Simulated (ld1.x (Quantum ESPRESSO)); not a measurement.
# astatine: TM pseudisation with PBE, fully relativistic reference atom.

ld1.x (Quantum ESPRESSO) 7.5 input, shortened:

```
&input
   title='At', zed=85., rel=2, dft='PBE', iswitch=3,
   config='[Xe] 4f14 5d10 6s2 6p3.5 6d-2', rel_dist='average'
 /
 &inputp
   pseudotype=2, tm=.true., lloc=2,
   nlcc=.true.
 /
3
6S  1  0   2.00   0.00  1.50  1.50  0.0
6P  2  1   3.50   0.00  2.25  2.25  0.0
6D  3  2  -2.00  -0.05  1.85  1.85  0.0
 &test
   configts(1)='6s2 6p3.5'
 /
```

Open shells are filled in proportion to 2j + 1 (rel_dist='average').

All-electron outer shells of the reference configuration (PBE, scalar-relativistic, ld1.x):

| shell | level (eV) | outermost node (bohr) | outermost maximum (bohr) |
| --- | --- | --- | --- |
| 6s | -32.46 | 0.93 | 1.70 |
| 6p | -18.68 | 1.07 | 2.11 |

Results:

* Cutoffs needed: 55 Ry and 110 Ry (the cutoffs (Ry, on a coarse ladder) from which the occupation-weighted sum of valence levels, in a spherical-Bessel basis at the reference potential, stays within 10 and 1 mRy of its value at 400 Ry)
* Ghost test: ghost states, extra bound levels that the all-electron valence spectrum of the same l lacks: s at -656.7 eV, p1/2 at -283.5 eV, p3/2 at -281.7 eV; a true bound ghost makes a file unfit for plane-wave use (spherical-Bessel basis up to 400 Ry, 20 bohr box)
* Largest excitation error: -168 meV (all-electron minus pseudo) for 6s2 6p1, out of 7 test configurations

Generation and tests took about 1.6 s on one core of a shared server CPU.
